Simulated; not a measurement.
Reactions of `N[SiH](F)P`.

Isolated molecules relaxed with PBE0-D4/def2-TZVP; ΔE leaves out vibrations. CCSD(T)/CBS adds triple-zeta CCSD(T) − MP2 to the extrapolated MP2 energy (def2 sets, frozen cores). This one scheme is used for every species. Double bonds are as drawn, so ΔE can hold a change between cis and trans. For Br, Ga outer-core shells are correlated without core-valence functions, which leaves a few kJ/mol of doubt a bond. Scalar relativity is left out up to krypton. One conformer a species, not always the lowest.

```
                                                                reaction  MP2/CBS(def2) (kcal/mol)  CCSD(T)/CBS(def2) (kcal/mol)
               `N[SiH](F)P` + `CCO[SiH2]N` → `CCO[SiH2]P` + `N[SiH](N)F`                      -1.5                          -1.7
               `N[SiH](F)P` + `[PH2][GaH2]` → `P[PH][GaH2]` + `N[SiH2]F`                       2.1                           3.7
            `N[SiH](F)P` + `N[SiH](N)O` → `N[Si@H](O)N[Si@@H](N)F` + PH₃                     -16.0                         -16.1
`N[SiH](F)P` + `N[SiH](F)C[SiH3]` → `N[Si@H](F)C[Si@@H](N)F` + `[SiH3]P`                      -3.5                          -3.8
                                `N[SiH](F)P` + HBr → `N[SiH](F)Br` + PH₃                     -20.3                         -19.2
           `N[SiH](F)P` + `CB(S)O[SiH3]` → `C[SiH](F)P` + `NB(S)O[SiH3]`                      -6.2                          -6.4
                             `N[SiH](F)P` + `C=N` → `N=C[SiH](N)F` + PH₃                       6.8                           6.2
            `N[SiH](F)P` + `N[SiH](F)S` → `N[Si@H](F)[Si@@H](N)F` + `PS`                      26.8                          25.2
                   `N[SiH](F)P` + `OC/N=C\F` → `F/C=N/P` + `N[SiH](F)CO`                       5.2                           6.0
                                 `N[SiH](F)P` + H–F → `N[SiH](F)F` + PH₃                     -31.6                         -32.1
```

Largest T1 diagnostic: 0.014, for `P[PH][GaH2]`.

Wall times of runs on species here (2 to 15 atoms): PBE0-D4/def2-TZVP relaxation (28 runs), 0.76 s to 2.7 min each on 2 to 4 threads, plus one NVIDIA H100 GPU for 4 of the runs; PBE0-D4/def2-TZVP vibrational analysis (22 runs), 1.2 s to 3.6 min each on 2 to 4 threads, plus one NVIDIA H100 GPU for one of the runs. They ran on various AMD EPYC, Arm Neoverse and Intel Xeon processors (where recorded). Some hosts and some GPUs were shared, so the times are rough. The program was a development build.
